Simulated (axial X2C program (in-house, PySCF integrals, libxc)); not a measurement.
**Spin–orbit effects down a group: molecules with Na (ions), HF**

All values come from calculations with an axial X2C code built on PySCF integrals, spin-free (one-electron X2C) or two-component (2c: spin–orbit coupling with atomic mean-field Coulomb and Gaunt terms, which also bring small scalar terms), in Dyall basis sets with cores contracted in-house; open shells are unrestricted.

Basis sets: Ba dyall-cv3z, Be dyall-cv3z, Ca dyall-cv3z, Mg dyall-v3z, Na dyall-cv3z, Na dyall-v3z, Ra dyall-cv3z, Sr dyall-cv3z.

```tsv
molecule	spin-free state	Re (Å)	ωe (cm⁻¹)	De (eV)	2c state	Re 2c (Å)	ωe 2c (cm⁻¹)	De 2c (eV)
NaBe⁺	M_S = 0, Λ = 0	3.049	190.5	0.38	Ω = 0	3.049	190.5	0.38
NaMg⁺	M_S = 0, Λ = 0	3.321	140.7	0.52	Ω = 0	3.321	140.7	0.52
NaCa⁺	M_S = 0, Λ = 0	3.668	129.4	0.85	Ω = 0	3.668	129.3	0.85
NaSr⁺	M_S = 0, Λ = 0	3.815	114.9	0.76	Ω = 0	3.815	114.9	0.76
NaBa⁺	M_S = 0, Λ = 0	3.979	111.5	0.52	Ω = 0	3.978	111.5	0.52
NaRa⁺	M_S = 0, Λ = 0	4.041	104.7	0.48	Ω = 0	4.035	105.1	0.50
```

Question: Work out the shifts from the spin-free to the two-component result.

Answer: 

```tsv
molecule	2c state	ΔRe (Å)	Δωe (cm⁻¹)	ΔDe (eV)
NaBe⁺	Ω = 0	0.000	0.0	0.00
NaMg⁺	Ω = 0	0.000	0.0	0.00
NaCa⁺	Ω = 0	0.000	-0.1	0.00
NaSr⁺	Ω = 0	0.000	0.0	0.00
NaBa⁺	Ω = 0	-0.001	0.0	0.00
NaRa⁺	Ω = 0	-0.006	0.4	0.02
```

Shifts of one unit in the last digit are rounding.

Fragments in 2c: Na+ + Be, Mg + Na+, Ca + Na+, Sr+ + Na, Ba+ + Na, Ra+ + Na. Each entry is the lowest single determinant of a limited PBE0 search at one distance. De goes to single-determinant-based atoms at the same level (for ions the charge split of lowest energy) and is withheld (n/a) where an atom does not fit its ground term or J level. Main or longest-lived isotopes.

Cost: 12 timed runs behind this (inputs of 2 atoms) needed 0.85 to 6.4 s of wall time each (median 1.9 s), on one thread of various Arm Neoverse and Intel Xeon processors (where recorded). Some hosts were shared with other jobs, which can slow a run.
